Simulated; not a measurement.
Values are calculated unless marked as measured or tabulated.
Spin polarisation of the 5f6 shell in neutral plutonium. Start: [Rn] 5f(up 3, down 3) 7s2; electrons of 5f are moved from spin down to spin up, other shells keep equal spins. Code: a radial shooting solver on a logarithmic mesh with Libxc functionals. Model: scalar-relativistic Kohn-Sham, r2SCAN, spin-polarised, spherical densities, finite nucleus; meta-GGA in the generalised Kohn-Sham scheme; Fermi nuclear charge, rms radius of each element as measured or else 0.836 A^(1/3) + 0.57 fm.

moment (Bohr magnetons),E - E(0) (eV),e(5f up) (eV),e(5f down) (eV),7s down minus up (eV),6p down minus up (eV)
0,0.000,-1.814,-1.814,0.000,0.000
1,-0.172,-2.141,-1.454,0.068,0.442
2,-0.688,-2.435,-1.060,0.138,0.886
3,-1.548,-2.694,-0.630,0.211,1.333
4,-2.754,-2.914,-0.160,0.289,1.786

At moment 4 the spin-polarisation energy is -2.754 eV and the 5f exchange splitting 2.754 eV, that is 0.688 eV per Bohr magneton; E = -I m^2/4 would give I = 0.688 eV.

Time and hardware: 6 timed runs behind this took 0.3 to 0.44 s of wall time each (median 0.35 s), on one thread (processor not recorded).
